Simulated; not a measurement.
Isolated molecules relaxed with PBE0-D4/def2-TZVP; ΔE leaves out vibrations. CCSD(T)/CBS adds triple-zeta CCSD(T) − MP2 to the extrapolated MP2 energy (def2 sets, frozen cores). This one scheme is used for every species. Each species was taken in one conformer, which may not be the lowest.

Reaction (substitution at a C–B bond): `C=C([SiH3])BN` + `BO` → `BOC(=C)[SiH3]` + `BN`

`C=C([SiH3])BN`:

Cartesian coordinates in Å:
```
C -1.070 1.333 -0.874
C -0.338 0.403 -0.246
Si -0.605 0.129 1.578
B 0.703 -0.404 -1.082
N 1.535 -1.363 -0.513
H -1.815 1.945 -0.368
H -0.948 1.521 -1.940
H -1.053 -1.267 1.848
H -1.625 1.074 2.106
H 0.666 0.317 2.336
H 0.806 -0.201 -2.262
H 1.535 -1.604 0.465
H 2.209 -1.883 -1.048
```

`BO`:

Cartesian coordinates in Å:
```
B -0.228 0.341 0.094
O 0.204 -0.683 -0.669
H -1.058 1.057 -0.385
H 0.213 0.511 1.199
H 0.869 -1.226 -0.239
```

`BOC(=C)[SiH3]`:

Z-matrix (Å, degrees):
```
Si
C 1 1.885
H 1 1.485 2 111.7
H 1 1.484 2 105.3 3 -118.8
H 1 1.485 2 111.7 3 122.4
O 2 1.380 1 121.6 3 -61.0
C 2 1.329 1 121.2 3 119.0
B 6 1.347 2 123.5 1 -0.2
H 7 1.085 2 121.1 1 -180.0
H 7 1.081 2 120.5 1 0.0
H 8 1.193 6 116.8 2 180.0
H 8 1.201 6 120.4 2 -0.0
```

`BN`:

Z-matrix (Å, degrees):
```
B
N 1 1.385
H 1 1.197 2 119.0
H 1 1.197 2 119.0 3 -180.0
H 2 1.006 1 123.2 3 -0.0
H 2 1.006 1 123.2 3 180.0
```

```json
{"species": "`C=C([SiH3])BN`", "CCSD(T)/CBS(def2) energy (Eh)": "-449.52007"}
{"species": "`BO`", "CCSD(T)/CBS(def2) energy (Eh)": "-101.80414"}
{"species": "`BOC(=C)[SiH3]`", "CCSD(T)/CBS(def2) energy (Eh)": "-469.35478"}
{"species": "`BN`", "CCSD(T)/CBS(def2) energy (Eh)": "-81.93499"}
```

(1) Work out ΔE.

Largest T1 diagnostic among the species: 0.014.

Answers

(1) ΔE = (-469.35478) + (-81.93499) − (-449.52007) − (-101.80414) = 0.03444 Eh = +21.6 kcal/mol.

From PBE to PBE0 (25 % exact exchange), in def2-TZVPP and without D4, ΔE moves by +0.9 kcal/mol.

Wall-clock times of runs on species here (5 to 13 atoms): PBE0-D4/def2-TZVPP single point (4 runs), 0.65 to 3.3 s each; PBE0-D4/def2-TZVP vibrational analysis (3 runs), 9 s to 3.3 min each; PBE0-D4/def2-TZVP relaxation (4 runs), 3.3 to 30 s each; CCSD(T)/def2-TZVPP single point (4 runs), 2.1 s to 3.1 min each. They ran on 2 to 4 threads of AMD EPYC 7B13 or Arm Neoverse V1 (where recorded). Some hosts were shared, and the program was a development build.
